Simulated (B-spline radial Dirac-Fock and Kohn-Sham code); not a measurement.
Cf⁵⁸⁺: scattering cross sections and density moments

System: Cf⁵⁸⁺ in the configuration [Kr] 4d4.

Level of theory: configuration-average Dirac-Fock orbitals; a radial finite-basis atomic code.

* Sum of ⟨r⟩: 6.098 bohr
* Sum of ⟨r²⟩: 1.441 bohr²
* Sum of ⟨1/r⟩: 764.71 per bohr
* Langevin diamagnetic susceptibility: -1.14 × 10⁻⁶ cm³/mol
* Lamb shielding (α²/3)Σ⟨1/r⟩: 13570 ppm

Coherent scattering is the Thomson cross section weighted by f₀², without anomalous dispersion; incoherent scattering is Klein-Nishina weighted by S. The Lamb formula is the non-relativistic shielding expression. Electron correlation is left out. A dash stands where the photon energy is too low for the impulse approximation behind that column.

```tsv
hν (keV)	coherent (b)	incoherent (b)	incoherent per electron (b)
1	1063	–	–
2	1057	–	–
5	1020	–	–
17.4793	696.6	–	–
30	435.3	6.988	0.175
50	240.6	10.05	0.251
100	87.66	12.94	0.324
1000	1.485	8.201	0.205
```

Incoherent scattering overtakes coherent scattering between 100 and 1000 keV.

Values without a named source are computed, but for edge energies of neutral atoms, which are taken from tables.
